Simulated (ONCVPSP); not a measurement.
**Building the ONCV potential for neptunium (Np) (PW91, scalar-relativistic).**

neptunium, optimised norm-conserving Vanderbilt (ONCV), made with ONCVPSP 4.0.1 (PW91, scalar-relativistic). Core [Rn], reference 5f4 6d1 7s2. Waves: 7s: rc 3.65 bohr, ncon 4, nbas 6, qcut 2.1 1/bohr, 2 projectors, debl 3.2 Ha; p scattering state at 0.06 Ha: rc 4.00 bohr, ncon 5, nbas 10, qcut 2.1 1/bohr, 3 projectors, debl 1.4 Ha; 6d: rc 3.00 bohr, ncon 5, nbas 10, qcut 3.6 1/bohr, 3 projectors, debl 2.8 Ha; 5f: rc 1.35 bohr, ncon 4, nbas 8, qcut 9.2 1/bohr, 1 projector. Local part: polynomial inside 1.25 bohr (lpopt 5, dvloc0 0 Ha). Core correction: Teter function fitted to the true core (icmod 2), fcfact 0.35.

All-electron outer shells of the reference configuration (PW91, scalar-relativistic, ld1.x):

```json
{"shell": "6p", "level (eV)": "-24.03", "outermost node (bohr)": "0.87", "outermost maximum (bohr)": "1.58"}
{"shell": "7s", "level (eV)": "-4.35", "outermost node (bohr)": "1.71", "outermost maximum (bohr)": "3.42"}
{"shell": "5f", "level (eV)": "-4.31", "outermost node (bohr)": "0.43", "outermost maximum (bohr)": "1.02"}
{"shell": "6d", "level (eV)": "-2.31", "outermost node (bohr)": "1.05", "outermost maximum (bohr)": "2.35"}
{"shell": "7p", "level (eV)": "-1.18", "outermost node (bohr)": "2.17", "outermost maximum (bohr)": "4.92"}
```

(1) Does this generation succeed?

Answers

(1) No. ONCVPSP 4.0.1 stopped with "test_data: must have ncon+3 <= nbas <= ncon+5, l= 0": the input breaks a rule of the program on the basis size: nbas must lie between ncon + 3 and ncon + 5.

Time and hardware: the ONCVPSP run behind this lasted 0.01 s of wall time on one thread (processor not recorded).
